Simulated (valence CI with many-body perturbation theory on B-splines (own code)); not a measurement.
The numbers below are computed, except where a source is named.
# Ts¹⁰²⁺: magnetic and hyperfine properties of the levels

Level of theory: configuration interaction combined with many-body perturbation theory (CI+MBPT): five valence electrons over a frozen Dirac-Fock core [Ne], radial functions for each j: 9 s, 9 p, 8 d, 6 f, 3 g, 1 h, with the one-electron correlation potential Σ1, the two-electron term Σ2, the three-electron term Σ3, Breit, model QED; selected CI, second order for the rest (own B-spline code, finite nucleus).

No measured spectrum was set against this ion. As an estimate, large intervals hold to a few tenths of a per cent, small ones and those within an open d or f shell to about a per cent. Among the levels kept, up to 630 cm⁻¹ of a level comes from second order outside the variational space, and about a tenth of that is noise between levels of different J, which matters for small intervals. The start configuration was taken from a lighter ion of the sequence.

A/g_I is the dipole constant over the nuclear g factor μ/I (μ in nuclear magnetons, uniformly magnetised nucleus), B/Q the quadrupole constant per barn. Both hold the static response of the core; the bare values leave it out. Large factors of s and p1/2 electrons are usually good to 5 to 10 %; those of open d and f shells near neutrality can be off by tens of per cent, and small factors of p3/2, d and f electrons come from cancelling terms and can be off by a factor of two or in sign, in half-filled shells by more. B is blank for J = 1/2, where it vanishes, and for nearly pure S terms. Energies count from the lowest level.

Levels are named by their leading jj configuration (3d3/2^4 stands for four electrons in 3d with j = 3/2), which in mixed levels can hold well under half, so a name can repeat and another be missing. Letters in brackets count levels of one name in rising energy.

```tsv
Level	E (× 10³ cm⁻¹)	g	A/g_I (MHz)	A/g_I bare	B/Q (MHz/b)	B/Q bare
(3s^2 3p1/2^2 3p3/2) J=3/2	0.00	1.299	1090000	1080000	2610000	2580000
(3s^2 3p1/2^2 3d3/2) J=3/2	3388.7	0.760	586000	627000	491000	500000
(3s^2 3p1/2^2 3d5/2) J=5/2	8938.9	1.166	213000	224000	407000	405000
(3s^2 3p1/2 3p3/2^2) J=3/2	30961	1.434	-7800000	-7690000	59300	58700
(3s^2 3p1/2 3p3/2^2) J=5/2	31089	1.158	1.00e+07	9870000	936	968
(3s^2 3p1/2 3p3/2^2) J=1/2	31333	0.605	4.56e+07	4.50e+07		
(3s 3p1/2^2 3p3/2^2) J=5/2	33712	1.412	1.92e+07	1.89e+07	200000	198000
(3s 3p1/2^2 3p3/2^2) J=3/2	34071	1.122	-1.35e+07	-1.33e+07	-146000	-144000
(3s 3p1/2^2 3p3/2^2) J=1/2	34155	1.794	8.40e+07	8.25e+07		
(3s^2 3p1/2 3p3/2 3d3/2) J=5/2 [a]	34246	0.942	7520000	7430000	-180000	-172000
(3s^2 3p1/2 3p3/2 3d3/2) J=3/2 [a]	34327	0.880	8720000	8620000	-1410000	-1400000
(3s^2 3p1/2 3p3/2 3d3/2) J=1/2 [a]	34327	0.302	1.65e+07	1.64e+07		
(3s^2 3p1/2 3p3/2 3d3/2) J=7/2	34395	0.973	7240000	7160000	3090000	3070000
(3s^2 3p1/2 3p3/2 3d3/2) J=5/2 [b]	34935	1.111	-2570000	-2510000	2780000	2760000
(3s^2 3p1/2 3p3/2 3d3/2) J=1/2 [b]	35137	1.646	2.63e+07	2.58e+07		
(3s^2 3p1/2 3p3/2 3d3/2) J=3/2 [b]	35181	1.167	-5310000	-5210000	167000	161000
(3s 3p1/2^2 3p3/2 3d3/2) J=5/2 [a]	37036	1.201	1.54e+07	1.51e+07	852000	842000
(3s 3p1/2^2 3p3/2 3d3/2) J=3/2 [a]	37057	1.179	4260000	4200000	133000	125000
(3s 3p1/2^2 3p3/2 3d3/2) J=1/2 [a]	37110	2.172	4.57e+07	4.49e+07		
(3s 3p1/2^2 3p3/2 3d3/2) J=7/2	37199	1.170	1.43e+07	1.41e+07	3070000	3060000
(3s 3p1/2^2 3p3/2 3d3/2) J=3/2 [b]	37436	0.995	9370000	9240000	-1270000	-1260000
(3s 3p1/2^2 3p3/2 3d3/2) J=5/2 [b]	37499	0.824	-1870000	-1800000	1190000	1180000
(3s 3p1/2^2 3p3/2 3d3/2) J=1/2 [b]	37623	0.532	2.10e+07	2.07e+07		
(3s^2 3p1/2 3d3/2^2) J=5/2	37896	0.815	3120000	3110000	710000	710000
(3s^2 3p1/2 3d3/2^2) J=1/2	38557	0.608	4.35e+07	4.28e+07		
(3s^2 3p1/2 3d3/2^2) J=3/2	38667	0.797	-7890000	-7720000	-181000	-178000
(3s^2 3p1/2 3p3/2 3d5/2) J=7/2 [a]	39617	1.281	-4460000	-4390000	2790000	2770000
(3s^2 3p1/2 3p3/2 3d5/2) J=9/2	39767	1.148	5570000	5500000	3010000	2990000
(3s^2 3p1/2 3p3/2 3d5/2) J=3/2 [a]	39820	1.291	-8710000	-8560000	-1090000	-1080000
(3s^2 3p1/2 3p3/2 3d5/2) J=5/2 [a]	39871	1.070	8730000	8610000	-1870000	-1860000
(3s^2 3p1/2 3p3/2 3d5/2) J=5/2 [b]	40067	1.280	-5220000	-5140000	-162000	-159000
(3s^2 3p1/2 3p3/2 3d5/2) J=7/2 [b]	40134	1.114	6920000	6830000	-314000	-309000
(3s^2 3p1/2 3p3/2 3d5/2) J=3/2 [b]	40276	0.914	1.48e+07	1.46e+07	272000	271000
(3s^2 3p1/2 3p3/2 3d5/2) J=1/2	40295	1.211	-1.54e+07	-1.52e+07		
(3s 3p1/2^2 3d3/2^2) J=3/2	40517	0.503	-1.83e+07	-1.79e+07	1720	2160
(3s 3p1/2^2 3d3/2^2) J=5/2	40675	1.006	1.95e+07	1.92e+07	-750	-962
(3s 3p1/2^2 3d3/2^2) J=1/2	41009	2.017	9.50e+07	9.34e+07		
(3s 3p1/2^2 3p3/2 3d5/2) J=9/2	42341	1.298	1.11e+07	1.09e+07	3000000	2980000
(3s 3p1/2^2 3p3/2 3d5/2) J=5/2 [a]	42624	1.327	1.78e+07	1.75e+07	-1490000	-1470000
(3s 3p1/2^2 3p3/2 3d5/2) J=7/2 [a]	42728	1.260	7880000	7760000	1070000	1070000
```

Time and hardware: the run behind this needed 2.4 min (wall time) on one thread of Intel Xeon Platinum 8559C (Emerald Rapids). The host was shared, so the time is rough.
